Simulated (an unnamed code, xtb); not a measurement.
System: Cs2, charge 0, multiplicity 1. SMILES: [Cs][Cs]

Atoms: Cs1, Cs2. Bonds: Cs1-Cs2.

Optimised bond lengths (Å) and angles (degrees) at several levels: GFN1-xTB with xtb; SVWN5/def2-TZVP with the unnamed code; PBE/def2-TZVP with the unnamed code; wB97X-V/def2-TZVP with the unnamed code; MP2/def2-TZVP with the unnamed code. The MP2 run correlates only the two 6s valence electrons: the 5s and 5p shells are frozen, so core-valence correlation, which shortens the bonds of heavy alkali dimers, is left out. Its restricted Hartree-Fock reference is unstable towards a spin-unrestricted solution.

```
coordinate  GFN1-xTB  SVWN5/def2-TZVP  PBE/def2-TZVP  wB97X-V/def2-TZVP  MP2/def2-TZVP
----------  --------  ---------------  -------------  -----------------  -------------
Cs1-Cs2        4.228            4.548          4.739              4.746          5.031
```
